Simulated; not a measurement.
Consider the substitution at a C–C bond: `N=CCO` + `NBO` → `OBNCO` + `C=N`.

Calculated with an electronic-structure code (gas phase, PBE0-D4/def2-TZVP geometries, no zero-point term in ΔE). CBS: MP2 limit from def2 TZ/QZ plus the TZ coupled-cluster correction, frozen cores. This one scheme is used for every species. DFT in def2-TZVPP. B3LYP here is the variant with VWN-RPA as its local correlation; programs differ in this. One conformer a species, not always the lowest.

`N=CCO`:

```xyz
9

N    -0.332   -1.225   -0.708
C    -0.258    0.035   -0.678
C     0.250    0.694    0.563
O     0.582   -0.227    1.549
H    -0.688   -1.579   -1.592
H    -0.543    0.694   -1.506
H     1.120    1.312    0.291
H    -0.522    1.393    0.921
H     0.391   -1.098    1.161
```

`NBO`:

Cartesian coordinates in Å:
```
N 0.143 0.967 0.431
B -0.185 -0.337 0.053
O 0.355 -0.845 -1.100
H 0.760 1.549 -0.109
H -0.217 1.397 1.262
H -0.928 -0.989 0.737
H 0.071 -1.742 -1.274
```

`OBNCO`:

```xyz
11

O    -1.088   -0.350   -2.253
B    -0.921    0.013   -0.947
N     0.330    0.113   -0.310
C     0.522    0.459    1.068
O     0.976   -0.616    1.852
H    -0.274   -0.535   -2.727
H    -1.910    0.259   -0.318
H     1.187   -0.118   -0.791
H    -0.426    0.860    1.441
H     1.291    1.228    1.174
H     0.314   -1.312    1.808
```

`C=N`:

Cartesian coordinates in Å:
```
C 0.016 -0.363 -0.143
N 0.532 0.751 0.145
H -1.032 -0.633 0.035
H 0.641 -1.129 -0.606
H -0.157 1.374 0.569
```

```csv
level,ΔE (kcal/mol),difference from CCSD(T)/CBS
PBE-D4,12.5,1.1
r2SCAN-D4,13.0,1.6
PBE0-D4,12.6,1.2
B3LYP-D4,11.5,0.1
ωB97X-V,11.5,0.1
ωB97M-V,11.9,0.5
B2PLYP,11.4,0.0
PBE,12.6,1.2
r2SCAN,13.1,1.7
PBE0,12.7,1.3
B3LYP,11.5,0.1
HF/def2-TZVPP,10.1,-1.3
MP2/def2-TZVPP,11.7,0.3
SCS-MP2/def2-TZVPP,10.6,-0.8
CCSD/def2-TZVPP,10.6,-0.8
CCSD(T)/def2-TZVPP,10.6,-0.8
HF/def2-QZVPP,10.2,-1.2
MP2/def2-QZVPP,12.2,0.8
SCS-MP2/def2-QZVPP,11.0,-0.4
HF/CBS(def2),10.2,-1.2
MP2/CBS(def2),12.5,1.1
CCSD/CBS(def2),11.3,-0.1
CCSD(T)/CBS,11.4,0
```

Largest T1 diagnostic among the species: 0.012.

CCSD(T)/CBS has its own doubt, a few kJ/mol and more with outer-core shells, so smaller differences from it don't rank the levels.

Wall times of runs on species here (5 to 11 atoms): PBE-D4/def2-TZVPP single point (4 runs), 1.2 to 2.8 s each on 2 threads; B3LYP-D4/def2-TZVPP single point (4 runs), 0.95 to 4.4 s each on 2 threads; B97M-V/def2-TZVPP single point (3 runs), 3.2 to 9.5 s each on 2 threads; CCSD(T)/def2-TZVPP single point (4 runs), 2.5 to 70 s each on 2 threads, plus one NVIDIA H100 GPU for one of the runs; MP2/def2-QZVPP single point, 20 s on 2 threads; PBE0-D4/def2-TZVP vibrational analysis (3 runs), 11 s to 1.7 min each on 2 threads. They ran on AMD EPYC 7R13 or Arm Neoverse V1 (where recorded). Some hosts and some GPUs were shared, and the program was a development build.
